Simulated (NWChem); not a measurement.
```tsv
	SMILES	formula	geometry optimised at
A	FC1=CC[Si@@H]1Cl	C3H4ClFSi	B3LYP/6-31G* (spherical d)
B	N[SiH2][SiH2]O	Si2NH7O	B3LYP/6-31G* (spherical d)
C	C#C[Si@](C)(F)Cl	C3H4ClFSi	B3LYP/6-31G* (spherical d)
D	N[Si@@H]([SiH3])O	Si2NH7O	B3LYP/6-31G* (spherical d)
```

**Question.** Rank by dipole moment, lowest first, as NWChem gives it at CAM-B3LYP/def2-TZVP. Flexible species stand in one conformer each, which need not be the lowest.

**Answer.** D (0.48 D), B (1.48 D), A (2.20 D), C (2.51 D)
